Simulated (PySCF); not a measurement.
## Successive ionisation energies of einsteinium

Calculated with PySCF 2.14, two-component X2C-1e (Gaussian nucleus, no Breit or QED terms), each ion in its own even-tempered basis; GMP2 freezes the deep shells of the larger ions and drops the highest virtual spinors; eV.

| ion | configuration | GHF (screened spin-orbit) | GMP2 (screened spin-orbit) | NIST | kind |
| --- | --- | --- | --- | --- | --- |
| Es⁵³⁺ | [Kr] 4d10 | 3293.5 | 3293.9 | 3294 ± 5 | theoretical |
| Es⁵⁴⁺ | [Kr] 4d9 | 3368.6 | 3369.1 | 3370 ± 5 | theoretical |
| Es⁵⁵⁺ | [Kr] 4d8 | 3449.8 | 3450.2 | 3449 ± 5 | theoretical |
| Es⁵⁶⁺ | [Kr] 4d7 | 3533.9 | 3533.8 | 3535 ± 5 | theoretical |
| Es⁵⁷⁺ | [Kr] 4d6 | 3614.3 | 3613.9 | 3616 ± 6 | theoretical |
| Es⁵⁸⁺ | [Kr] 4d5 | 3693.7 | 3693.4 | 3694 ± 6 | theoretical |
| Es⁵⁹⁺ | [Kr] 4d4 | 3866.5 | 3867.0 | 3866 ± 7 | theoretical |
| Es⁶⁰⁺ | [Kr] 4d3 | 3948.7 | 3949.2 | 3947 ± 10 | theoretical |
| Es⁶¹⁺ | [Kr] 4d2 | 4037.1 | 4037.1 | 4038 ± 12 | theoretical |
| Es⁶²⁺ | [Kr] 4d1 | 4118.6 | 4118.5 | 4120 ± 15 | theoretical |
| Es⁶³⁺ | [Kr] | 4446.2 | 4447.6 | 4456 ± 19 | theoretical |
| Es⁶⁴⁺ | [Ar] 3d10 4s2 4p5 | 4528.6 | 4530.0 | 4537 ± 24 | theoretical |
